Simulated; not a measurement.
The gradient vanishes at this geometry of AsH4 (point group C3v).

```xyz
5

As     0.0001     0.0000    -0.3424
H      0.0001     0.0000     1.1896
H      1.6341     0.0000    -0.2824
H     -0.8171     1.4149    -0.2824
H     -0.8171    -1.4149    -0.2824
```
Charge 0, spin multiplicity 2.

Minimum or saddle, according to PBE-D3(BJ)/def2-TZVP, unrestricted?

Saddle of order 2, 657i, 657i cm⁻¹. Harmonic wavenumbers (cm⁻¹): 657i, 657i, 700, 1021, 1021, 1446, 1446, 1647, 2131. The lowest imaginary mode moves mainly H3, H4, H5. Stepping along it and relaxing lowers the energy by 10.0 kcal/mol: the bonds are kept, in a shape that is four-coordinate with largest angles of 174° and 95° (that point against this one: As–H 1.52/1.67 against 1.53/1.63/1.64 Å; sorted bond angles differing by up to 54°), and the point group is then C2v (minimum). The finite-difference Hessian keeps the D3 coordination weights fixed. At the final point <S²> = 0.76.
